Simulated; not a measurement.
`C[O][Hf]([Cl])([Cl])[Cl]` + NH₃ → `[NH2][Hf]([Cl])([Cl])[Cl]` + CH₃OH  (ligand exchange at the Hf–O bond)

Calculated with an electronic-structure code (gas phase, PBE0-D4/def2-TZVP geometries, no zero-point term in ΔE). CCSD(T)/CBS adds triple-zeta CCSD(T) − MP2 to the extrapolated MP2 energy (def2 sets, frozen cores). This one scheme is used for every species. Functionals use def2-TZVPP. B3LYP here is the variant with VWN-RPA as its local correlation; programs differ in this. Elements past krypton have def2 core potentials. For Hf outer-core shells are correlated without core-valence functions, which leaves a few kJ/mol of doubt a bond. Each species was taken in one conformer, which may not be the lowest.

| level | ΔE (kcal/mol) | difference from CCSD(T)/CBS |
| --- | --- | --- |
| LDA (SPW92) | 20.0 | -0.4 |
| B2PLYP | 21.3 | 0.9 |
| r2SCAN | 20.5 | 0.1 |
| B3LYP | 20.6 | 0.2 |
| r2SCAN0 | 20.0 | -0.4 |
| CAM-B3LYP | 21.1 | 0.7 |
| LC-ωPBE | 20.6 | 0.2 |
| RPA@PBE/def2-TZVPP | 20.6 | 0.2 |
| HF/def2-SVP | 21.7 | 1.3 |
| MP2/def2-TZVPP | 21.6 | 1.2 |
| CCSD(T)/CBS | 20.4 | 0 |

Largest T1 diagnostic among the species: 0.014.

At CCSD(T), def2-SVP lies +2.5 kcal/mol from the extrapolated value and def2-TZVPP +0.7 kcal/mol. Leaving LDA and LC-ωPBE aside and taking each functional with its dispersion term where it has one, the values, not all of them listed here, spread over 1.7 kcal/mol, from HSE06-D4 to B97M-V.

CCSD(T)/CBS has its own doubt, a few kJ/mol and more with outer-core shells, so smaller differences from it don't rank the levels.

Wall times of runs on species here (4 to 9 atoms): CCSD(T)/def2-SVP single point (4 runs), 0.51 to 7 s each on 2 to 4 threads, plus one NVIDIA H100 GPU for one of the runs; PBE0-D4/def2-TZVP vibrational analysis (3 runs), 7.5 s to 2.1 min each on 2 to 4 threads. They ran on AMD EPYC 7R13 or Arm Neoverse V1 (where recorded). Some hosts and some GPUs were shared, so the times are rough. The program was a development build.
